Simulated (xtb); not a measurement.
xtb input:

```bash
xtb mol.xyz --gfn 2 --sp --chrg 1 --uhf 1
```
mol.xyz:
```
9

F      2.84958527    -0.04472166     0.01894788
C      1.56465732    -0.40972291    -0.00392356
C      0.59622478     0.48636156     0.02240433
C     -0.83883906     0.09383505    -0.00257695
F     -1.47393180     0.62293359    -1.07060750
F     -1.48957802     0.54246912     1.09252286
F     -1.01587660    -1.24152003    -0.05353024
H      1.43249629    -1.48187096    -0.04476144
H      0.80345594     1.54657953     0.06334142
```

Problem. Predict the final energy.

Solution. -25.72413 Eh (GFN2-xTB).
